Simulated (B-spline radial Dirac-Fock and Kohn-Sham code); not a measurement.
# Total and shell-resolved photoionisation of Cm⁶⁺

System: curium as Cm⁶⁺, configuration [Rn] 5f4.

Input of the calculation (task.json; shells as n, l, electrons):

```json
{"items": [{
  "Z": 96,
  "q": 6,
  "cfg": [[1, 0, 2], [2, 0, 2], [2, 1, 6], [3, 0, 2], [3, 1, 6], [3, 2, 10], [4, 0, 2], [4, 1, 6], [4, 2, 10], [4, 3, 14], [5, 0, 2], [5, 1, 6], [5, 2, 10], [5, 3, 4], [6, 0, 2], [6, 1, 6]],
  "A": 247,
  "rrms": 5.8153,
  "do": ["binding", "quiet", "photo", "scan"],
  "hv": [21.22, 200, 213.0, 300, 600, 3400.0, 6000, 9100.0, 13000.0, 22162.9, 30600.0, 57400.0, 59318.2, 80000, 80300.0, 99500.0]
}]}
```

Launch: `python xray_run.py task.json out`

Method: the independent-particle Dirac-Slater model, thresholds from Dirac-Fock. Computed with a radial atomic solver.

Computed thresholds (eV): K 128322.3, L1 24626.0, L2 23745.9, L3 19063.9, M1 6440.8, M2 6042.0, M3 4942.1, M4 4322.1, M5 4107.2, N1 1786.3, N2 1603.7, N3 1308.1, N4 1018.8, N5 965.3, N6 582.7, N7 568.7, O1 482.5, O2 406.9, O3 333.6, O4 219.0, O5 207.8, O6 88.10, O7 86.49, P1 137.6, P2 110.6, P3 94.96.

| photon energy (eV) | total (b) | K (%) | L (%) | M (%) | N (%) | O (%) | P (%) |
| --- | --- | --- | --- | --- | --- | --- | --- |
| 200 | 302400 | – | – | – | – | 22.8 | 77.2 |
| 213 | 631000 | – | – | – | – | 67.1 | 32.9 |
| 300 | 492200 | – | – | – | – | 76.2 | 23.8 |
| 600 | 3.687e+06 | – | – | – | 83.4 | 15.3 | 1.3 |
| 3400 | 274100 | – | – | – | 84.2 | 14.5 | 1.3 |
| 6000 | 260200 | – | – | 72.5 | 22.5 | 4.5 | 0.5 |
| 9100 | 103000 | – | – | 74.8 | 20.3 | 4.4 | 0.6 |
| 13000 | 41700 | – | – | 74.6 | 20.1 | 4.6 | 0.7 |
| 22162.9 | 24330 | – | 56.6 | 32.2 | 8.7 | 2.1 | 0.4 |
| 30600 | 17390 | – | 73.9 | 19.3 | 5.2 | 1.3 | 0.2 |
| 57400 | 3387 | – | 74.7 | 18.6 | 5.1 | 1.3 | 0.3 |
| 59318.2 | 3105 | – | 74.8 | 18.6 | 5.1 | 1.3 | 0.3 |
| 80000 | 1401 | – | 74.9 | 18.5 | 5.0 | 1.3 | 0.3 |
| 80300 | 1387 | – | 74.9 | 18.5 | 5.0 | 1.3 | 0.3 |
| 99500 | 780.9 | – | 75.0 | 18.4 | 5.0 | 1.3 | 0.3 |
